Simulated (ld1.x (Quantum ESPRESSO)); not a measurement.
# thorium (Th) PAW: all-electron and pseudo phase curves

thorium, PAW, made with ld1.x (Quantum ESPRESSO) 7.5 (PBE, scalar-relativistic). Core [Xe] 4f14 5d10, reference 5f0 6s2 6p6 6d2 7s0 7p0 (charge +2). Waves: 6s (bound): rcut 2.55, rcutus 2.70 bohr; 7s (bound, empty): rcut 2.55, rcutus 2.70 bohr; 6p (bound): rcut 2.75, rcutus 3.55 bohr; 7p (bound, empty): rcut 2.75, rcutus 3.55 bohr; 6d (bound): rcut 2.70, rcutus 3.65 bohr; 6d channel at -0.1 Ry: rcut 2.70, rcutus 3.65 bohr; 5f (bound, empty): rcut 1.15, rcutus 1.50 bohr; 5f channel at -0.65 Ry: rcut 1.15, rcutus 1.50 bohr. Local part: all-electron potential smoothed inside 1.20 bohr (lloc = -1). Core correction: Bessel-smoothed model core inside 0.90 bohr. Augmentation charge: BESSEL, radius 1.05 bohr.

The phase is arctan(r·u′/u) with u = r·R(r), unwrapped; energies in Ry, scanned from -6 to 5 Ry. A pole is an energy at which the radial function vanishes at the test radius. The pseudo phase is shifted by a multiple of π to meet the all-electron one at the reference energy, and phase errors are pseudo minus all-electron; the curves can meet again beyond the range given. Levels narrower than the energy grid can be missing from the lists of poles.

```tsv
channel	radius (bohr)	reference energy (Ry)	poles, all-electron	poles, pseudo	unbroken range about the reference energy with phases within 0.05 rad	phase error 1 Ry above the reference energy (rad)
s	3.93	-1.10	-4.31, -0.27, 4.08	-4.31, -0.26, 4.60	below 1.1	+0.003
p	3.93	-0.75	-2.62, 0.76	-2.62, 0.58, 3.29	below 0.9	-0.018
d	3.93	-1.09	-0.82, 2.43	-0.81	-1.2 to 0.2	+0.000
f	3.93	-1.22	-1.19, 1.22, 4.96	-1.19, 1.22, 4.89	below 2.8	-0.000
```

Note: ghost states, extra bound levels that the all-electron valence spectrum of the same l lacks: s at -116.1 eV, p at -88.6 eV (d not tested). A true bound ghost makes a file unfit for plane-wave use. Its overlap operator is not positive definite in a basis up to 400 Ry (lowest eigenvalue d -0.79), so the file is unfit for use: the generalised eigenproblem breaks down once the basis is large enough, and its test numbers describe a broken file.

Phases in the p channel:

```
E (Ry)  all-electron  pseudo
 -6.00         1.454   1.454
 -5.48         1.446   1.446
 -4.96         1.438   1.438
 -4.44         1.427   1.426
 -3.92         1.412   1.411
 -3.40         1.388   1.388
 -2.88         1.318   1.317
 -2.36        -1.752  -1.753
 -1.84        -1.835  -1.836
 -1.32        -1.977  -1.979
 -0.80        -2.620  -2.621
 -0.28        -4.294  -4.304
  0.24        -4.606  -4.624
  0.76        -4.713  -4.752
  1.28        -4.785  -4.909
  1.80        -4.866  -6.568
  2.32        -5.032  -7.692
  2.84        -6.023  -7.806
  3.36        -7.496  -7.860
  3.88        -7.703  -7.902
  4.40        -7.778  -7.948
  4.92        -7.821  -8.019
```

The calculation behind this took 3 s of wall time on one thread (processor not recorded).
